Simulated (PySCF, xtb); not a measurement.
C₅H₆O, SMILES O1C=C[C@@H]1C=C.

GFN2-xTB (xtb) at its own geometry gives an orbital gap of 4.65 eV and a dipole moment of 1.32 D.

Geometry optimised at ωB97X-D3(BJ)/def2-SVP. The structure was generated by enumeration; whether it is a known compound was not checked. One conformer was computed; it need not be the lowest.

### Question
What does PySCF with PBE/def2-TZVP give? (The exact figures need the calculation; the answer reports its results.)

### Answer
gap 4.41 eV (levels -5.41 and -1.00 eV), dipole 1.11 D.
